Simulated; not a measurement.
Ionisation ladder of fermium, from Fm to Fm21+. Each ion is in the ground configuration listed by NIST, and IE = E(next ion) - E(this ion). All-electron calculation, scalar-relativistic Kohn-Sham, PBE, spin-unpolarised, spherical densities, point nucleus. Program: a radial shooting solver on a logarithmic mesh with Libxc functionals.

Fm: configuration [Rn] 5f12 7s2; IE, Delta-SCF (eV) 6.735; -e(HOMO) (eV) 4.047; HOMO 7s; IE, NIST (eV) 6.5; kind semi-emp.; error (eV) +0.235
Fm+: configuration [Rn] 5f12 7s1; IE, Delta-SCF (eV) 12.631; -e(HOMO) (eV) 9.569; HOMO 7s; IE, NIST (eV) 12.4; kind semi-emp.; error (eV) +0.231
Fm2+: configuration [Rn] 5f12; IE, Delta-SCF (eV) 27.168; -e(HOMO) (eV) 19.687; HOMO 5f; IE, NIST (eV) 23.2; kind semi-emp.; error (eV) +3.968
Fm3+: configuration [Rn] 5f11; IE, Delta-SCF (eV) 43.123; -e(HOMO) (eV) 34.841; HOMO 5f; IE, NIST (eV) 39.3; kind semi-emp.; error (eV) +3.823
Fm4+: configuration [Rn] 5f10; IE, Delta-SCF (eV) 60.469; -e(HOMO) (eV) 51.533; HOMO 5f; IE, NIST (eV) 55; kind theory; error (eV) +5.469
Fm5+: configuration [Rn] 5f9; IE, Delta-SCF (eV) 79.006; -e(HOMO) (eV) 69.502; HOMO 5f; IE, NIST (eV) 74; kind theory; error (eV) +5.006
Fm6+: configuration [Rn] 5f8; IE, Delta-SCF (eV) 98.601; -e(HOMO) (eV) 88.590; HOMO 5f; IE, NIST (eV) 93; kind theory; error (eV) +5.601
Fm7+: configuration [Rn] 5f7; IE, Delta-SCF (eV) 119.16; -e(HOMO) (eV) 108.68; HOMO 5f; IE, NIST (eV) 120; kind theory; error (eV) -0.8
Fm8+: configuration [Rn] 5f6; IE, Delta-SCF (eV) 140.60; -e(HOMO) (eV) 129.70; HOMO 5f; IE, NIST (eV) 136; kind theory; error (eV) +4.6
Fm9+: configuration [Rn] 5f5; IE, Delta-SCF (eV) 162.88; -e(HOMO) (eV) 151.58; HOMO 5f; IE, NIST (eV) 162; kind theory; error (eV) +0.9
Fm10+: configuration [Rn] 5f4; IE, Delta-SCF (eV) 169.05; -e(HOMO) (eV) 170.32; HOMO 6p; IE, NIST (eV) 185; kind theory; error (eV) -15.9
Fm11+: configuration [Hg] 5f7 6p2; IE, Delta-SCF (eV) 192.76; -e(HOMO) (eV) 180.98; HOMO 6p; IE, NIST (eV) 209; kind theory; error (eV) -16.2
Fm12+: configuration [Hg] 5f6 6p2; IE, Delta-SCF (eV) 216.46; -e(HOMO) (eV) 200.23; HOMO 6p; IE, NIST (eV) 237; kind theory; error (eV) -20.5
Fm13+: configuration [Hg] 5f5 6p2; IE, Delta-SCF (eV) 228.68; -e(HOMO) (eV) 220.00; HOMO 6p; IE, NIST (eV) 257; kind theory; error (eV) -28.3
Fm14+: configuration [Hg] 5f5 6p1; IE, Delta-SCF (eV) 246.56; -e(HOMO) (eV) 237.77; HOMO 6p; IE, NIST (eV) 276; kind theory; error (eV) -29.4
Fm15+: configuration [Hg] 5f5; IE, Delta-SCF (eV) 282.14; -e(HOMO) (eV) 269.35; HOMO 5f; IE, NIST (eV) 300; kind theory; error (eV) -17.9
Fm16+: configuration [Hg] 5f4; IE, Delta-SCF (eV) 308.22; -e(HOMO) (eV) 295.11; HOMO 5f; IE, NIST (eV) 326; kind theory; error (eV) -17.8
Fm17+: configuration [Hg] 5f3; IE, Delta-SCF (eV) 334.93; -e(HOMO) (eV) 321.52; HOMO 5f; IE, NIST (eV) 351; kind theory; error (eV) -16.1
Fm18+: configuration [Hg] 5f2; IE, Delta-SCF (eV) 362.28; -e(HOMO) (eV) 348.56; HOMO 5f; IE, NIST (eV) 377; kind theory; error (eV) -14.7
Fm19+: configuration [Hg] 5f1; IE, Delta-SCF (eV) 390.23; -e(HOMO) (eV) 376.22; HOMO 5f; IE, NIST (eV) 402; kind theory; error (eV) -11.8
Fm20+: configuration [Hg]; IE, Delta-SCF (eV) 437.06; -e(HOMO) (eV) 426.22; HOMO 6s; IE, NIST (eV) 430; kind theory; error (eV) +7.1
Fm21+: configuration [Xe] 4f14 5d10 6s1; IE, Delta-SCF (eV) 459.45; -e(HOMO) (eV) 448.50; HOMO 6s; IE, NIST (eV) 453; kind theory; error (eV) +6.4

Reference values: NIST Atomic Spectra Database (exp. = measured, semi-emp. = semi-empirical, theory = theoretical value adopted there). The ionisation energy per charge of the ion left behind rises most, in proportion, at Fm2+ ([Rn] 5f12), from 6.316 to 9.056 eV. Against the entries that are not theoretical the mean signed error is +8.1 % and the largest +17.1 %. Spin polarisation and multiplet splitting are left out, so open shells lie too high by an amount that depends on their filling. Spin-orbit splitting is averaged out at the scalar-relativistic level.

Beside tabulated values, note that spin-unpolarised runs miss the spin-polarisation part of the exchange energy of open shells, and scalar-relativistic runs lack spin-orbit coupling.

Run times: 23 timed runs behind this needed 0.16 to 0.22 s of wall time each (median 0.19 s), on one thread (processor not recorded).
